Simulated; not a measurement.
Initial-state core-level shifts of the bohrium ion Bh+ when its valence configuration changes from [Rn] 5f14 6d4 7s2. Calculated with a radial shooting solver on a logarithmic mesh with Libxc functionals: scalar-relativistic Kohn-Sham, BLYP, spin-unpolarised, spherical densities, finite nucleus; Fermi nuclear charge, rms radius 5.97 fm (estimated from 0.836 A^(1/3) + 0.57 fm). Shifts are changes of the shell-averaged eigenvalues in eV (positive: less bound); the change of the density at the nucleus, which sets a Mossbauer isomer shift, is in e/bohr^3, on a base of 2.568e+07.

| valence | 3d | 5s | 6s | 6p | density at nucleus |
|---|---|---|---|---|---|
| 5f14 6d4 7s1 7p1 | -1.979 | -1.984 | -1.962 | -1.928 | -921 |
| 5f14 6d5 7s1 | +1.688 | +1.665 | +1.673 | +1.513 | -1035 |
| 5f13 6d4 7s2 7p1 | -12.385 | -11.760 | -8.218 | -6.589 | +770 |
| 5f13 6d5 7s2 | -8.396 | -7.809 | -4.322 | -2.922 | +539 |
| 5f14 6d4 7s0.5 7p1.5 | -2.934 | -2.941 | -2.909 | -2.854 | -1419 |
| 5f13.5 6d4.5 7s2 | -4.170 | -3.890 | -2.174 | -1.474 | +268 |
| 5f13 6d5 7s1 7p1 | -10.387 | -9.805 | -6.296 | -4.866 | -436 |
| 5f13.5 6d4 7s2 7p0.5 | -6.118 | -5.824 | -4.090 | -3.282 | +379 |
| 5f14 6d3 7s2 7p1 | -3.860 | -3.831 | -3.800 | -3.576 | +220 |

Timing: 10 timed runs behind this took 0.18 to 0.26 s of wall time each (median 0.22 s), on one thread (processor not recorded).
